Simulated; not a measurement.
Program: an electronic-structure code.

input.yaml

```yaml
crystal:
  lattice:
    - [7.67918, 0.0, 0.0]
    - [0.0, 7.67918, 0.0]
    - [0.0, 0.0, 19.219735]
  atoms:
    - { symbol: H, position: [0.409392, 0.0, 0.0520299] }
    - { symbol: H, position: [0.090608, 0.0, 0.0520299] }
    - { symbol: H, position: [0.909392, 0.0, 0.0520299] }
    - { symbol: H, position: [0.590608, 0.0, 0.0520299] }
    - { symbol: H, position: [0.409392, 0.5, 0.0520299] }
    - { symbol: H, position: [0.090608, 0.5, 0.0520299] }
    - { symbol: H, position: [0.909392, 0.5, 0.0520299] }
    - { symbol: H, position: [0.590608, 0.5, 0.0520299] }
    - { symbol: Si, position: [0.25, 0.0, 0.0970617] }
    - { symbol: Si, position: [0.75, 0.0, 0.0970617] }
    - { symbol: Si, position: [0.25, 0.5, 0.0970617] }
    - { symbol: Si, position: [0.75, 0.5, 0.0970617] }
    - { symbol: Si, position: [0.24993423, 0.24993039, 0.16481149] }
    - { symbol: Si, position: [0.75014191, 0.24992473, 0.1647019] }
    - { symbol: Si, position: [0.24994966, 0.74993947, 0.17027976] }
    - { symbol: Si, position: [0.74997744, 0.74985336, 0.17049925] }
    - { symbol: Si, position: [-0.00031042, 0.24874869, 0.23375566] }
    - { symbol: Si, position: [0.50038088, 0.24919954, 0.23356167] }
    - { symbol: Si, position: [0.00037111, 0.74972755, 0.2438306] }
    - { symbol: Si, position: [0.49953015, 0.74983497, 0.24374557] }
    - { symbol: Si, position: [0.00139236, 0.01026972, 0.31068043] }
    - { symbol: Si, position: [0.4984195, 0.01062317, 0.3103226] }
    - { symbol: Si, position: [0.00029414, 0.48836579, 0.31016571] }
    - { symbol: Si, position: [0.49952897, 0.48858845, 0.31011538] }
    - { symbol: Si, position: [0.25014921, 0.09147168, 0.37468263] }
    - { symbol: Si, position: [0.74968037, 0.09154526, 0.37281998] }
    - { symbol: Si, position: [0.25001654, 0.40691051, 0.37379121] }
    - { symbol: Si, position: [0.74988373, 0.40769377, 0.37308246] }
    - { symbol: Cl, position: [0.74800035, 0.00235919, 0.47516843] }
    - { symbol: Cl, position: [0.24928188, 0.50642192, 0.47477309] }
    - { symbol: Cl, position: [0.74909257, 0.49725486, 0.47515366] }
    - { symbol: H, position: [0.25106247, 1.02414837, 0.44776055] }
basis:
  ecutwfc: 420.0
kpoints:
  mp_grid: { grid: [2, 2, 1] }
hamiltonian:
  xc: pbe
  pseudopotentials: { kind: paw, paw: { folder: soft_1 } }
scf:
  occupations: { method: gaussian, width: 0.02 }
  lower_state_search: "off"
  max_iter: 98
neb:
  images: 2
  f_tol: 0.05
  max_iterations: 8
  order_check: false
  climbing: false
  constraints: [{ sites: [0, 1, 2, 3, 4, 5, 6, 7, 8, 9, 10, 11] }]
  final_atoms:
    - { symbol: H, position_ang: [0.409392, 0.0, 0.0520299] }
    - { symbol: H, position_ang: [0.090608, 0.0, 0.0520299] }
    - { symbol: H, position_ang: [0.909392, 0.0, 0.0520299] }
    - { symbol: H, position_ang: [0.590608, 0.0, 0.0520299] }
    - { symbol: H, position_ang: [0.409392, 0.5, 0.0520299] }
    - { symbol: H, position_ang: [0.090608, 0.5, 0.0520299] }
    - { symbol: H, position_ang: [0.909392, 0.5, 0.0520299] }
    - { symbol: H, position_ang: [0.590608, 0.5, 0.0520299] }
    - { symbol: Si, position_ang: [0.25, 0.0, 0.0970617] }
    - { symbol: Si, position_ang: [0.75, 0.0, 0.0970617] }
    - { symbol: Si, position_ang: [0.25, 0.5, 0.0970617] }
    - { symbol: Si, position_ang: [0.75, 0.5, 0.0970617] }
    - { symbol: Si, position_ang: [0.25014189, 0.24992473, 0.1647019] }
    - { symbol: Si, position_ang: [0.74993421, 0.24993039, 0.16481149] }
    - { symbol: Si, position_ang: [0.24997742, 0.74985336, 0.17049925] }
    - { symbol: Si, position_ang: [0.74994964, 0.74993947, 0.17027976] }
    - { symbol: Si, position_ang: [0.00038086, 0.24919954, 0.23356167] }
    - { symbol: Si, position_ang: [0.49968956, 0.24874869, 0.23375566] }
    - { symbol: Si, position_ang: [-0.00046987, 0.74983497, 0.24374557] }
    - { symbol: Si, position_ang: [0.50037109, 0.74972755, 0.2438306] }
    - { symbol: Si, position_ang: [-0.00158052, 0.01062317, 0.3103226] }
    - { symbol: Si, position_ang: [0.50139234, 0.01026972, 0.31068043] }
    - { symbol: Si, position_ang: [-0.00047105, 0.48858845, 0.31011538] }
    - { symbol: Si, position_ang: [0.50029412, 0.48836579, 0.31016571] }
    - { symbol: Si, position_ang: [0.24968035, 0.09154526, 0.37281998] }
    - { symbol: Si, position_ang: [0.75014919, 0.09147168, 0.37468263] }
    - { symbol: Si, position_ang: [0.24988371, 0.40769377, 0.37308246] }
    - { symbol: Si, position_ang: [0.75001652, 0.40691051, 0.37379121] }
    - { symbol: Cl, position_ang: [0.74928186, -0.49357808, 0.47477309] }
    - { symbol: Cl, position_ang: [0.24909255, 0.49725486, 0.47515366] }
    - { symbol: Cl, position_ang: [0.74928186, 0.50642192, 0.47477309] }
    - { symbol: H, position_ang: [0.75106245, 1.02414837, 0.44776055] }
```

Launched with:

```bash
$ dft run input.yaml --threads 2 --pin off --max-ram 5120MiB --backend cpu --events-out ev --progress --plain --runs-dir out
```

Task: What happens when this is run?

Result: The input was rejected before any iteration.

```
Error: 32 input errors — fix all and re-run
  1. invalid value for `neb.final_atoms`: atom 0 takes position alone, and under basis.gaussian position_ang alone
  2. invalid value for `neb.final_atoms`: atom 1 takes position alone, and under basis.gaussian position_ang alone
  3. invalid value for `neb.final_atoms`: atom 2 takes position alone, and under basis.gaussian position_ang alone
  4. invalid value for `neb.final_atoms`: atom 3 takes position alone, and under basis.gaussian position_ang alone
  5. invalid value for `neb.final_atoms`: atom 4 takes position alone, and under basis.gaussian position_ang alone
  6. invalid value for `neb.final_atoms`: atom 5 takes position alone, and under basis.gaussian position_ang alone
  7. invalid value for `neb.final_atoms`: atom 6 takes position alone, and under basis.gaussian position_ang alone
[...]
 30. invalid value for `neb.final_atoms`: atom 29 takes position alone, and under basis.gaussian position_ang alone
 31. invalid value for `neb.final_atoms`: atom 30 takes position alone, and under basis.gaussian position_ang alone
 32. invalid value for `neb.final_atoms`: atom 31 takes position alone, and under basis.gaussian position_ang alone
```

Time and hardware: the PBE path search behind this (32 atoms in its input) lasted 0.06 s of wall time on 2 threads of AMD EPYC 7R43 (Zen 3). The host was shared, so the time is rough. The program was a development build.
